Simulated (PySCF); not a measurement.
# Computed structure and properties of Er(NC)3

System: Er(NC)3 (singlet in the valence; each metal's 4f electrons, 11 of them, lie in its core potential, out of spins and levels); start: template (D3h). Method: PySCF 2.14.0, RKS TPSS, Er lcecp-1-SVP with ECP57, N def2-SVP, C def2-SVP; non-relativistic Hamiltonian with scalar-relativistic core potentials where named; density fitting; no spin-orbit coupling.

Input of the relaxation:

```python
mol = gto.M(atom='''
Er     0.00000     0.00000    -0.00000
N      2.30872     0.00001    -0.00000
C      3.48872     0.00002    -0.00000
N     -1.15437     1.99941     0.00000
C     -1.74437     3.02131     0.00000
N     -1.15435    -1.99942    -0.00000
C     -1.74434    -3.02132    -0.00000''',
    basis={'Er': 'lcecp-1-SVP', 'N': 'def2-SVP', 'C': 'def2-SVP'},
    ecp={'Er': 'lcecp-1-SVP'},
    charge=0, spin=0)
mf = dft.RKS(mol, xc='TPSS')
mf.grids.atom_grid = (50, 194)  # f atoms: unpruned, at least (60, 302)
mf = mf.density_fit()  # fitting sets: Er AutoAux, N def2-universal-JKFIT, C def2-universal-JKFIT
mf.conv_tol = 1e-08; mf.max_cycle = 55
mf.kernel(dm0)  # dm0: converged density of the start geometry
# quasi-Newton relaxation in Cartesian coordinates to a largest gradient under 0.00045 Eh/bohr, steps kept in the point group
```

Run from Python with OMP_NUM_THREADS=2; the lines above give its settings. Where DIIS fails, smearing, a level shift and second-order steps follow.
It took 29 s on 2 threads of Arm Neoverse V2 (shared host), from the converged density of the start.

Course of the relaxation:

```csv
step,energy above end (eV),largest force component within the symmetry (eV/Å)
0,0.3681,3.338
1,0.1382,1.824
2,0.0082,0.572
3,0.0001,0.041
4,0.0000,0.001
```

Relaxed geometry (D3h):

```xyz
7

Er    0.0000    0.0000    0.0000
N     2.1838    0.0000    0.0000
C     3.3811    0.0000    0.0000
N    -1.0919    1.8912    0.0000
C    -1.6905    2.9281    0.0000
N    -1.0919   -1.8912    0.0000
C    -1.6905   -2.9281    0.0000
```

| contact | Å |
| --- | --- |
| Er1–N2 (NC) | 2.184 |
| Er1–N4 (NC) | 2.184 |
| Er1–N6 (NC) | 2.184 |

On the finer grid (75, 302):

```
HOMO                                                          : -7.42 eV
LUMO                                                          : -4.08 eV
Dipole about the centre of mass                               : 0.00 D
Set of Mulliken populations of Er1 outside the core potential : s 2.26, p 6.29, d 1.10, f 0.04
D3(BJ) dispersion energy (not in the energies)                : -0.229 eV
```

```tsv
atom	Mulliken (e)	Löwdin (e)	spin (e)
Er1	1.30	0.82	0.00
N2	-0.34	-0.23	0.00
C3	-0.10	-0.04	0.00
N4	-0.34	-0.23	0.00
C5	-0.10	-0.04	0.00
N6	-0.34	-0.23	0.00
C7	-0.10	-0.04	0.00
```

The 4f levels lie in the core potential and are missing. Their spin isn't counted.

No frequency check is given for this geometry.

Taking off one NC (charge -1, singlet; the rest: singlet) in vacuum, both parts rigid, costs 9.09 eV; the small basis without counterpoise inflates it. Most of it is the attraction of opposite charges; other ways to part are cheaper, and one spin state was tried for the rest.

Rigid scan of NC along the line from its metal:

distance to N2 (Å), energy (eV) and a bar:
```
     1.88      0.992 #########
     1.98      0.381 ###
     2.08      0.083 #
     2.18      0.000 
     2.28      0.063 #
     2.38      0.223 ##
     2.58      0.697 ######
     2.88      1.522 #############
     3.28      2.505 ######################
     3.78      3.390 ##############################
```

One start shape was tried, so this needn't be the lowest isomer.

An lcecp potential fixes the number of 4f electrons, so in runs with it no electron can move into or out of that shell.
